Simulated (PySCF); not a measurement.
# C2H12GeO2Si2

C2H12GeO2Si2 is a molecule, neutral, singlet. The structure, one conformer, was relaxed in the gas phase by PBE0-D3(BJ)/def2-SVP. No frequency run checks that it is a minimum.

SMILES: [CH3][Ge]([CH3])([O][SiH3])[O][SiH3]

```xyz
19

Ge   -0.180    0.068   -0.724
C     0.404    1.611   -1.726
O     1.226   -0.752   -0.006
Si    2.434   -0.361    1.058
O    -1.142    0.691    0.638
Si   -1.726    0.069    2.057
C    -1.178   -1.295   -1.657
H     0.961    2.291   -1.065
H     1.057    1.303   -2.555
H    -0.464    2.149   -2.134
H     2.035   -0.687    2.461
H     2.761    1.100    0.988
H     3.654   -1.143    0.706
H    -2.087   -1.378    1.905
H    -2.950    0.832    2.443
H    -0.715    0.188    3.151
H    -2.105   -0.874   -2.071
H    -1.432   -2.106   -0.960
H    -0.575   -1.710   -2.477
```
Atom numbers follow the order of the file, from 1.

Shieldings: GIAO PBE0/pcSseg-1. Shifts are against computed references at the same level: C TMS (σ 184.4 ppm), H TMS (σ 31.27 ppm), Si TMS (σ 352.0 ppm). Core levels by delta-SCF with SCAN, pcX-2 on the ionised atom and pcseg-1 elsewhere, spin-free X2C (2p3/2 is the spin-free 2p value less a third of a first-order spin-orbit splitting); from the vacuum level, for chosen atoms.

Question: Give the shieldings and core levels atom by atom.

Answer: 
```csv
atoms,bonded to,σ (ppm),δ (ppm),core level (eV)
Ge1,2 C + 2 O,1226.2,-,-
C2,1 Ge + 3 H,184.6,-0.2,1s 290.47
O3,1 Ge + 1 Si,287.3,-,1s 537.08
Si4,1 O + 3 H,390.4,-38.4,2p3/2 107.11
O5,1 Ge + 1 Si,287.0,-,1s 537.07
Si6,1 O + 3 H,390.3,-38.3,-
C7,1 Ge + 3 H,184.5,-0.1,1s 290.47
H8 H9 H10,1 C,30.78,0.48,-
H11 H12 H13,1 Si,26.20,5.07,-
H14 H15 H16,1 Si,26.21,5.06,-
H17 H18 H19,1 C,30.79,0.48,-
```

Values are those of this one static structure, with the three H of a rotating XH3 group averaged; atoms that internal rotation interchanges would show their mean in an NMR spectrum.

Question: By CAM-B3LYP/def2-SVPD (TDDFT singlets, Tamm-Dancoff triplets, ionisation by delta-SCF), where does absorption start, and what does vertical ionisation take?

Answer: The lowest singlet lies at 7.20 eV (f 0.020), the strongest of the first 6 at 7.98 eV (f 0.022), the lowest triplet at 6.86 eV; vertical ionisation takes 10.15 eV.

Shieldings and excitations lack spin-orbit coupling, which matters at and next to atoms heavier than Zn.

The 3 runs behind this took 6.1 min in all, one thread each of AMD EPYC 9R45 96-Core on a shared host, launched as `OMP_NUM_THREADS=1 python cluster_run.py task.json out`.
